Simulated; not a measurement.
Eu2+, 61 electrons, occupied as [Xe] 4f7 (the NIST ground configuration).

Method: scalar-relativistic Kohn-Sham, LDA (Slater exchange, Perdew-Zunger correlation), spin-polarised, spherical densities, finite nucleus; open shells are filled with parallel spins first (spin-orbit coupling, left out, can overturn this in heavy ions); Fermi nuclear charge, rms radius 5.1115 fm; computed with a radial shooting solver on a logarithmic mesh with Libxc functionals.

Energy parts (hartree):
| part | energy |
|---|---|
| total | -10835.5604 |
| kinetic | 11604.0188 |
| electron-nucleus | -26388.3208 |
| Hartree | 4183.3892 |
| exchange-correlation | -234.6478 |

Orbitals (lengths in bohr, moments of r in powers of bohr; <r^-3> diverges for s and p1/2; r(max) is where P^2 peaks):
| orbital | occ. | eigenvalue (hartree) | r(max) | <r^-3> |
|---|---|---|---|---|
| 1s up | 1 | -1776.059 | 0.01421 | - |
| 1s down | 1 | -1776.059 | 0.01421 | - |
| 2s up | 1 | -292.0834 | 0.08062 | - |
| 2s down | 1 | -292.0803 | 0.08062 | - |
| 2p up | 3 | -260.4364 | 0.06514 | 10770 |
| 2p down | 3 | -260.4342 | 0.06514 | 10770 |
| 3s up | 1 | -64.64345 | 0.2291 | - |
| 3s down | 1 | -64.55731 | 0.2291 | - |
| 3p up | 3 | -54.79040 | 0.2247 | 2240 |
| 3p down | 3 | -54.70501 | 0.2245 | 2245 |
| 3d up | 5 | -41.56853 | 0.1837 | 303.5 |
| 3d down | 5 | -41.50171 | 0.1836 | 304.2 |
| 4s up | 1 | -13.26566 | 0.5276 | - |
| 4s down | 1 | -13.06839 | 0.5274 | - |
| 4p up | 3 | -10.02277 | 0.5506 | 498.4 |
| 4p down | 3 | -9.82683 | 0.5504 | 497.9 |
| 4d up | 5 | -5.50154 | 0.5734 | 56.05 |
| 4d down | 5 | -5.30870 | 0.5731 | 55.87 |
| 4f up | 7 | -0.65466 | 0.5919 | 6.968 |
| 4f down | 0 | -0.49066 | 0.5958 | 6.491 |
| 5s up | 1 | -2.18427 | 1.228 | - |
| 5s down | 1 | -2.07829 | 1.240 | - |
| 5p up | 3 | -1.40446 | 1.395 | 67.45 |
| 5p down | 3 | -1.32433 | 1.417 | 62.93 |
| 5d up | 0 | -0.51836 | 1.980 | 3.438 |
| 5d down | 0 | -0.48480 | 2.065 | 2.978 |
| 5f up | 0 | -0.14157 | 6.240 | 0.07033 |
| 5f down | 0 | -0.13918 | 6.482 | 0.09771 |
| 6s up | 0 | -0.51838 | 3.106 | - |
| 6s down | 0 | -0.50180 | 3.170 | - |
| 6p up | 0 | -0.36118 | 3.799 | 9.619 |
| 6p down | 0 | -0.34983 | 3.897 | 9.153 |

The highest occupied level is 4f up at -17.814 eV. The spin density at the nucleus is -0.41 e/bohr^3 (1s 0.01, 2s -1.14, 3s -12.59, 4s 0.83, 5s 12.47). Spin moment in Bohr magnetons: 7. The density falls to 0.001 e/bohr^3 at r = 3.48 bohr. For comparison, the ionisation energy in NIST's Atomic Spectra Database is 24.84 eV (semi-empirical). In exact Kohn-Sham theory the highest level is minus the ionisation energy, but local and semilocal functionals leave it too shallow, through self-interaction and a potential that decays too fast; potentials with the right tail come closer. Summed over all electrons, <r^2> = 39.89 bohr^2, which gives a Langevin (diamagnetic) susceptibility term of -31.6 x 10^-6 cm^3/mol. The electron density at the nucleus is 6.032e+05 e/bohr^3 (large components only).

Cost: the calculation behind this needed 0.26 s of wall time on one thread (processor not recorded).
